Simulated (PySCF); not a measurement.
## Quadrupolar nuclei of `CC[C@@H](C)OC(F)(F)CF` in NMR

C₆H₁₁F₃O.
Structure used (GFN2-xTB), in Å, numbered top down from 1:
```
atom  x, y, z in Å
C1     2.739   -0.431    0.599
C2     1.381   -0.811    0.023
C3     0.416    0.374   -0.038
C4     0.822    1.444   -1.041
O5    -0.887   -0.136   -0.447
C6    -1.863   -0.080    0.443
F7    -1.567   -0.797    1.589
F8    -2.063    1.186    0.930
C9    -3.178   -0.643   -0.108
F10   -3.524   -0.008   -1.258
H11    2.625    0.024    1.580
H12    3.260    0.268   -0.049
H13    3.356   -1.319    0.705
H14    1.496   -1.219   -0.982
H15    0.928   -1.583    0.650
H16    0.317    0.817    0.959
H17    0.058    2.216   -1.084
H18    0.929    1.004   -2.028
H19    1.762    1.898   -0.742
H20   -3.973   -0.483    0.628
H21   -3.045   -1.706   -0.328
```

Computed at PBE0/pcSseg-1 (PySCF, non-relativistic):

```json
{"atom": "O5", "environment": "ether oxygen", "nucleus": "17O", "spin I": "5/2", "Q (b)": "-0.0256", "CQ = χzz (MHz)": "-11.305", "η": "0.774"}
```

Question: PQ = |CQ|√(1 + η²/3), νQ = 3|CQ|/[2I(2I − 1)], ν0 = |g|·7.62259 MHz/T·B with g(17O) = −0.75752: values at 11.75 T?

Answer: 
| atom | PQ (MHz) | νQ (MHz) | ν0 (MHz) | νQ/ν0 |
| --- | --- | --- | --- | --- |
| O5 | 12.38 | 1.696 | 67.85 | 0.025 |

For O5: PQ = 11.30 × 1.0952, νQ = 11.30 × 0.1500, ν0 = 5.7742 MHz/T × 11.75 T.

Question: Second-order quadrupolar shift of the central transition's centre of gravity (half-integer spins, νQ < ν0/10) at 11.75, 14.1 and 18.8 T.

Answer: δ = −(3/40)(PQ/ν0)² [I(I + 1) − 3/4]/[I²(2I − 1)²], in ppm:

```json
{"site": "17O at O5", "11.75 T": "-200", "14.1 T": "-139", "18.8 T": "-78.1"}
```

Question: Quadrupolar 1/T1 and linewidth for τc = 15 ps (extreme narrowing, isotropic tumbling)?

Answer: 1/T1 = 1/T2 = (3π²/10)(2I + 3)/[I²(2I − 1)] × PQ² × τc; the width is 1/(πT2).

| site | spin factor (2I + 3)/[I²(2I − 1)] | 1/T1 (s⁻¹) | T1 (ms) | linewidth (Hz) |
| --- | --- | --- | --- | --- |
| 17O at O5 | 0.320 | 2180 | 0.459 | 694 |

The couplings are those of the rigid, isolated species; surroundings and motion change them. GFN2-xTB bond lengths can be off by several hundredths of an ångström, more for odd bonds, and the gradients follow them. The small basis limits the accuracy of the gradients.

These values come from a run that also computed NMR shieldings. The run took 47 s of wall time on one thread of an Arm Neoverse V2 (shared host), and the process peaked at 1.1 GiB of memory.

One conformer stands for the species.
